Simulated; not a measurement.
Reactions of `B[SiH]([SiH3])[SiH3]`.

Computed with an electronic-structure code on PBE0-D4/def2-TZVP structures; ΔE is electronic, products minus reactants. CBS: MP2 limit from def2 TZ/QZ plus the TZ coupled-cluster correction, frozen cores. This one scheme is used for every species, atoms too. For atomizations the MP2-based limit and the directly extrapolated one differ by several kJ/mol either way, and by 10 to 25 for some Ge, Se and Sn compounds, so smaller differences from it don't rank the levels. Double bonds are as drawn, so ΔE can hold a change between cis and trans. DFT in def2-TZVPP. Open shells (•) are unrestricted, without spin–orbit coupling. Spin–orbit coupling would lower the free atoms: a little for B, Si. Bonds to Ge, Zn are less sure, by a few kJ/mol each and by 10 to 20 or more in all where they break to atoms, as the def2 sets lack core-valence functions. Scalar relativity is left out up to krypton. One conformer a species, not always the lowest.

| reaction | ωB97X-V (kcal/mol) | B2PLYP (kcal/mol) | HF/CBS(def2) (kcal/mol) | ωB97M-V (kcal/mol) | CCSD(T)/CBS(def2) (kcal/mol) |
| --- | --- | --- | --- | --- | --- |
| `B[SiH]([SiH3])[SiH3]` + `NBS` → `[SiH3]NBS` + `B[SiH2][SiH3]` | -6.5 | -7.8 | -12.0 | -7.3 | -6.9 |
| `B[SiH]([SiH3])[SiH3]` + `O[CH2][GeH3]` → `B[CH](O)[GeH3]` + `[SiH3][SiH2][SiH3]` | -7.1 | -8.3 | -2.4 | -9.3 | -7.6 |
| `B[SiH]([SiH3])[SiH3]` + `OB(O)F` → `OB(F)O[SiH3]` + `B[SiH2][SiH3]` | -17.6 | -19.2 | -25.6 | -18.3 | -17.6 |
| `B[SiH]([SiH3])[SiH3]` + `C/N=C/NC` → `C/N=C/N[SiH3]` + `B[SiH](C)[SiH3]` | -23.0 | -24.3 | -26.3 | -25.2 | -24.4 |
| `B[SiH]([SiH3])[SiH3]` + `[NH2][Zn][NH2]` → `N[SiH]([SiH3])[SiH3]` + `[BH2][Zn][NH2]` | -3.0 | -2.7 | -5.3 | -4.1 | -1.6 |
| `B[SiH]([SiH3])[SiH3]` + `CF` → `FC[SiH]([SiH3])[SiH3]` + BH₃ | 4.5 | 5.0 | 3.4 | 4.1 | 5.4 |
| `B[SiH]([SiH3])[SiH3]` + `O[SiH3]` → `B[SiH]([SiH3])O[SiH3]` + SiH₄ | -19.2 | -20.3 | -26.7 | -19.8 | -18.8 |
| `B[SiH]([SiH3])[SiH3]` + `[F][Al]1[SiH2][S]1` → `[BH2][Al]1[SiH2][S]1` + `F[SiH]([SiH3])[SiH3]` | 15.0 | 15.3 | 11.6 | 15.5 | 16.0 |
| `B[SiH]([SiH3])[SiH3]` → B• + 9 H• + 3 Si• | 925.6 | 902.6 | 714.2 | 915.9 | 915.3 |
| `B[SiH]([SiH3])[SiH3]` + H₂ → `B[SiH2][SiH3]` + SiH₄ | -2.3 | -3.7 | -10.1 | -2.7 | -1.3 |

Largest T1 diagnostic: 0.016, for `[BH2][Al]1[SiH2][S]1`.

Wall-clock times of runs on species here (2 to 14 atoms): PBE0-D4/def2-TZVPP single point (25 runs), 0.05 to 6 s each on 2 to 4 threads, plus one NVIDIA H100 GPU for one of the runs; B97M-V/def2-TZVPP single point (22 runs), 0.15 to 19 s each on 2 to 4 threads; PBE0-D4/def2-TZVP relaxation (25 runs), 0.15 s to 1.9 min each on 2 to 4 threads, plus one NVIDIA H100 GPU for one of the runs; PBE0-D4/def2-TZVP vibrational analysis (22 runs), 0.15 s to 4.2 min each on 2 to 4 threads. They ran on various AMD EPYC, Arm Neoverse and Intel Xeon processors (where recorded). Some hosts and some GPUs were shared, and the program was a development build.
